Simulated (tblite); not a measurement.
Compound: C₆H₈ClN₃.
Numbering: `[CH3:1][CH:2]([CH3:3])[c:4]1[cH:5][n:6][n:7][n:8][c:9]1[Cl:10]` (hydrogens: H11, H12, H13 on C1; H14 on C2; H15, H16, H17 on C3; H18 on C5)

The geometry is computed with GFN2-xTB (gas phase).

Question: List the bond lengths, angles and torsions at this level.

Answer: 
```tsv
bond	length (bohr)
C1–C2, C2–C3	2.892
C2–C4	2.831
C4–C5	2.633
C5–N6	2.505
N6–N7	2.426
N7–N8	2.439
N8–C9	2.496
C9–Cl10	3.246
C4–C9	2.649
C1–H11 and 5 like bonds	2.055
C2–H14	2.070
C5–H18	2.041
```

Bonds in one row agree within 0.02 bohr and their mean is given. A selection of angles:
```tsv
angle	degrees
C2–C1–H11	110.4
C2–C1–H13	110.8
H11–C1–H12	108.7
C1–C2–C3	110.7
C1–C2–C4	108.5
C1–C2–H14	108.3
C3–C2–C4	112.7
C3–C2–H14	109.0
C4–C2–H14	107.6
H15–C3–H16	108.0
C2–C4–C5	124.7
C2–C4–C9	123.0
C5–C4–C9	112.2
C4–C5–N6	122.4
C4–C5–H18	122.2
N6–C5–H18	115.4
C5–N6–N7	120.6
N6–N7–N8	122.0
N7–N8–C9	120.4
N8–C9–Cl10	115.9
C4–C9–N8	122.4
C4–C9–Cl10	121.7
```

Torsions: C1–C2–C4–C5 93° (anticlinal). The mirror-image conformer, all signs reversed, is as good.

The C–C distances run from 1.393 Å (C4–C5, aromatic) to 1.534 Å (C1–C2, drawn single), a spread of 0.141 Å. The 6-membered ring C4–C5–N6–N7–N8–C9 has internal angles of 112.2° to 122.4° (sum 720°, against 720° for a flat polygon); it is planar, 0.00 Å rms from its mean plane, widest ring torsion 0°. Of the pairs four or more bonds apart, Cl10···H14 is among the closest relative to their van der Waals radii: 2.67 Å, 90 % of the sum of Bondi's values.

Point group: C1 (no symmetry element, even within 0.4 Å). Its GFN2-xTB frequencies are all real (lowest 36 cm⁻¹). One conformer, not necessarily the lowest. 2 starts were optimised and ended at 0.00 and 0.08 kcal/mol (GFN2-xTB); the lowest of these is shown.

Wall-clock times with 18 atoms in the input: GFN2-xTB harmonic vibrations run, 0.77 s; GFN2-xTB geometry optimisation, 0.98 s. They ran on one thread of Arm Neoverse V1. This isn't a like-for-like benchmark. The hosts were shared with other jobs.
